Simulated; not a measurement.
The numbers below are computed, except where a source is named.
Isoelectronic series with 14 electrons, each ion in its NIST ground configuration. Level of theory: scalar-relativistic Kohn-Sham, LDA (Slater exchange, Perdew-Wang correlation), spin-polarised, spherical densities, point nucleus; open shells are filled with parallel spins first (spin-orbit coupling, left out, can overturn this in heavy ions) (a radial shooting solver on a logarithmic mesh with Libxc functionals). Total energies (hartree) and orbital eigenvalues (Ry):

| ion | configuration | E (hartree) | 3p up | 3s down | 3s up |
|---|---|---|---|---|---|
| Hg66+ | [Ne] 3s2 3p2 | -14345.6386 | -557.8139 | -598.5522 | -600.5817 |
| At71+ | [Ne] 3s2 3p2 | -16466.7768 | -644.8875 | -697.4020 | -699.5966 |
| Th76+ | [Ne] 3s2 3p2 | -18787.7291 | -739.1026 | -806.7124 | -809.0764 |
| Am81+ | [Ne] 3s2 3p2 | -21328.7796 | -840.6983 | -927.6794 | -930.2173 |
| Fm86+ | [Ne] 3s2 3p2 | -24116.0484 | -949.9358 | -1061.854 | -1064.570 |
| Db91+ | [Ne] 3s2 3p2 | -27184.2360 | -1067.100 | -1211.308 | -1214.205 |
| Ds96+ | [Ne] 3s2 3p2 | -30581.3720 | -1192.496 | -1378.918 | -1381.997 |

Timing: 7 timed runs behind this needed 0.12 to 3.1 s of wall time each (median 0.13 s), on one thread of Arm Neoverse V2. The hosts were shared with other jobs, which can slow a run.
